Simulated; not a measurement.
Start from `O[C](F)(F)[GeH3]` and change one atom or group to get `OC(F)(F)F`.

PBE0-D4/def2-TZVP geometries, multiplicity 1. Each molecule was computed in one conformer, which needn't be the lowest.

Scalar relativity is left out up to krypton.

```
                                          property  `O[C](F)(F)[GeH3]`
             LUMO energy (ωB97M-V/def2-TZVPP) / eV                1.84
                 LUMO energy (PBE/def2-TZVPP) / eV               -0.56
size of the dipole moment (ωB97M-V/def2-TZVPP) / D                2.69
              HOMO–LUMO gap (PBE0/def2-TZVPP) / eV                8.81
               HOMO–LUMO gap (PBE/def2-TZVPP) / eV                6.53
                LUMO energy (PBE0/def2-TZVPP) / eV                0.26
```

Q: What does the change do to each property? (Estimate.)

A: Computed: 
| property | `OC(F)(F)F` | shift |
| --- | --- | --- |
| LUMO energy (ωB97M-V/def2-TZVPP) / eV | 2.12 | 0.28 |
| LUMO energy (PBE/def2-TZVPP) / eV | -0.20 | 0.36 |
| size of the dipole moment (ωB97M-V/def2-TZVPP) / D | 1.97 | -0.72 |
| HOMO–LUMO gap (PBE0/def2-TZVPP) / eV | 11.27 | 2.46 |
| HOMO–LUMO gap (PBE/def2-TZVPP) / eV | 8.37 | 1.84 |
| LUMO energy (PBE0/def2-TZVPP) / eV | 0.70 | 0.44 |

With PBE0 the HOMO falls by 2.02 eV and the LUMO rises by 0.44 eV, so the gap widens by about 2.46 eV. PBE moves the HOMO by -1.48 eV and ωB97M-V by -2.27 eV. Dipoles are sizes alone; their direction can turn.

Positive LUMOs are unbound, so they and the gaps depend on the basis.

Wall times of runs on species here (6 to 9 atoms): PBE0-D4/def2-TZVPP single point (2 runs), 1.6 to 2.7 s each on 2 to 4 threads; B97M-V/def2-TZVPP single point, 3.9 s on 2 threads; PBE0-D4/def2-TZVP relaxation (2 runs), 16 to 37 s each on 2 to 4 threads; PBE0-D4/def2-TZVP vibrational analysis, 60 s on 2 threads. The processor was Arm Neoverse V1 (where recorded). Some hosts were shared with other jobs. The program was a development build.
